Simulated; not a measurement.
Correlation energies from several functionals, in hartree. Species: Lr3+ [Rn] 5f14; Ba2+ [Xe]; B+ [He] 2s2. Calculated with a radial shooting solver on a logarithmic mesh with Libxc functionals: non-relativistic Kohn-Sham, exchange-only PBE, spin-polarised, spherical densities, point nucleus. Every spin shell is full or empty, so the densities are truly spherical. Functionals are evaluated on that one density, not self-consistently.

| functional | Lr3+ | Ba2+ | B+ |
|---|---|---|---|
| PW92 | -10.978 | -5.2960 | -0.25182 |
| VWN5 | -11.021 | -5.3186 | -0.25278 |
| Wigner | -5.4638 | -2.9006 | -0.19338 |
| PBEsol | -7.3596 | -3.3603 | -0.11215 |
| P86 | -7.3981 | -3.3741 | -0.10056 |
| PW91 | -7.0778 | -3.2135 | -0.10216 |
| TPSS | -6.6139 | -2.9765 | -0.092993 |
| revTPSS | -6.6578 | -3.0102 | -0.098302 |
| SCAN | -6.6760 | -2.9641 | -0.090948 |
| r2SCAN | -6.6775 | -2.9835 | -0.091192 |
| B95 | -8.2967 | -3.6554 | -0.10574 |
| Tao-Mo | -6.5013 | -2.8777 | -0.070082 |

Run times: 3 timed runs behind this took 0.13 to 0.49 s of wall time each, on one thread (processor not recorded).
